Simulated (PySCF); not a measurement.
Two structures of C2H8AlN, singlet, reached by relaxing down either side of one saddle point (PBE0-D4/def2-TZVP). Energies are electronic, without zero-point energy. Computed with PySCF 2.14 with density fitting (its default auxiliary sets; JK sets also for MP2 and CCSD(T)) (basis: def2-TZVPP and def2-QZVPP); correlated methods freeze the cores. Extrapolation: Hartree–Fock as exp(−7.88 √X), correlation as X^−2.97. First:

| atom | x (Å) | y (Å) | z (Å) |
| --- | --- | --- | --- |
| Al1 | -0.0119 | -0.1657 | 0.0891 |
| C2 | 0.4122 | 1.4324 | 1.1302 |
| N3 | -0.0612 | -1.7293 | 0.9259 |
| H4 | 0.1166 | -1.8657 | 1.9077 |
| C5 | -0.3838 | -0.1261 | -1.8286 |
| H6 | -0.4099 | 2.1551 | 1.0971 |
| H7 | 1.2909 | 1.9468 | 0.7274 |
| H8 | 0.6130 | 1.2106 | 2.1815 |
| H9 | -0.2706 | -2.6121 | 0.4885 |
| H10 | -1.2171 | 0.5460 | -2.0578 |
| H11 | -0.6345 | -1.1112 | -2.2306 |
| H12 | 0.4782 | 0.2493 | -2.3901 |

Second:

Al1  (-0.412, -1.368, -0.663)
C2  (0.614, 1.116, 1.466)
N3  (-0.251, -2.465, 0.523)
H4  (0.472, 0.045, 1.627)
C5  (-0.521, 0.105, -1.908)
H6  (-0.327, 1.581, 1.171)
H7  (1.364, 1.283, 0.692)
H8  (0.957, 1.571, 2.395)
H9  (-0.268, -3.346, 0.993)
H10  (-1.230, 0.854, -1.550)
H11  (-0.851, -0.241, -2.890)
H12  (0.455, 0.582, -2.019)
(Å)

Question: Which bonds change from the first to the second?

Answer: C₂H₈AlN ([CH3][Al]([CH3])[NH2]) → CH₄AlN ([CH3][Al][NH]) + CH₄; bonds formed: C2–H4; bonds broken: Al1–C2, N3–H4.

Question: Give the saddle point's structure and its height above each. (To be estimated.)

Answer: Computed: 3.179 eV above the first and 0.629 eV above the second (CCSD(T) at an estimated basis limit (MP2 extrapolated from triple and quadruple zeta, plus CCSD(T) − MP2 in triple zeta)).
Al1  (-0.172, -0.632, -0.262)
C2  (0.466, 0.732, 1.328)
N3  (-0.089, -1.890, 0.854)
H4  (0.286, -0.543, 1.442)
C5  (-0.447, 0.331, -1.928)
H6  (-0.388, 1.406, 1.209)
H7  (1.325, 1.123, 0.773)
H8  (0.742, 0.780, 2.385)
H9  (-0.214, -2.877, 0.998)
H10  (-1.209, 1.107, -1.820)
H11  (-0.773, -0.354, -2.714)
H12  (0.473, 0.817, -2.265)
(Å)

The T1 diagnostic stays at or below 0.020.

Labels in which every atom is bracketed show which atoms are joined, not bond orders.

For scale, one of the runs: CCSD(T)/def2-TZVPP, 247 basis functions, launched by `OMP_NUM_THREADS=4 python run.py`. Time: 23 min of wall clock on 4 CPU threads of an Intel Xeon; the host was shared. Peak host memory: 4.7 GiB.
